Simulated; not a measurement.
Neutral nickel, configuration [Ar] 3d8 4s2. Method: non-relativistic Kohn-Sham, PBE, spin-unpolarised, spherical densities, point nucleus; computed with a radial shooting solver on a logarithmic mesh with Libxc functionals.

X-ray form factor f0, the Fourier transform of the density (f0(0) = 28):

| sin(theta)/lambda (1/angstrom) | f0 (electrons) |
|---|---|
| 0.05 | 27.371 |
| 0.1 | 25.823 |
| 0.15 | 23.941 |
| 0.2 | 22.061 |
| 0.25 | 20.270 |
| 0.3 | 18.577 |
| 0.4 | 15.501 |
| 0.5 | 12.921 |
| 0.6 | 10.893 |
| 0.8 | 8.285 |
| 1 | 6.914 |
| 1.25 | 5.898 |
| 1.5 | 5.077 |
| 2 | 3.589 |

Cost: the calculation behind this took 0.14 s of wall time on one thread of Intel Xeon Platinum 8259CL. The host was shared with other jobs, which can slow a run.
